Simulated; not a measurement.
Effect of the nuclear size on neutral thorium, [Rn] 6d2 7s2. Calculated with a radial shooting solver on a logarithmic mesh with Libxc functionals: Dirac Kohn-Sham, PBE, spin-unpolarised, spherical densities, finite nucleus; open shells fill j = l - 1/2 first; Fermi nuclear charge, rms radius 5.7848 fm. The rms radius is varied about that value; shifts are against it.

\begin{tabular}{lrrrrrrrrr}
rms radius (fm) & total energy shift (eV) & density at nucleus (e/bohr^3) & 1s1/2 shift (meV) & 2s1/2 shift (meV) & 6s1/2 shift (meV) & 6p1/2 shift (meV) & 7s1/2 shift (meV) & 6d3/2 shift (meV) & 7p1/2 (empty) shift (meV) \\ \hline
4.9344 & -82.7 & 5.682e+06 & -32200 & -5320 & -14.5 & 1.30 & -1.25 & 1.31 & 0.512 \\
5.2584 & -52.0 & 5.491e+06 & -20200 & -3340 & -9.10 & 0.818 & -0.782 & 0.823 & 0.322 \\
5.7848 & 0 & 5.217e+06 & 0.000 & 0.000 & 0.000 & 0.000 & 0.000 & 0.000 & 0.000 \\
6.1203 & 34.3 & 5.061e+06 & 13400 & 2200 & 6.00 & -0.538 & 0.516 & -0.543 & -0.212 \\
6.5773 & 82.4 & 4.868e+06 & 32100 & 5290 & 14.4 & -1.29 & 1.24 & -1.31 & -0.510 \\
\end{tabular}

Slopes of the eigenvalues against <r^2> in GHz/fm^2, as finite differences over the two radii next to the reference (eigenvalue slopes, not the field-shift constants of lines): 1s1/2 828000, 2s1/2 137000, 6s1/2 372, 6p1/2 -33.4, 7s1/2 32.0, 6d3/2 -33.7, 7p1/2 (empty) -13.2.

Cost: 5 timed runs behind this took 0.22 to 0.23 s of wall time each (median 0.22 s), on one thread (processor not recorded).
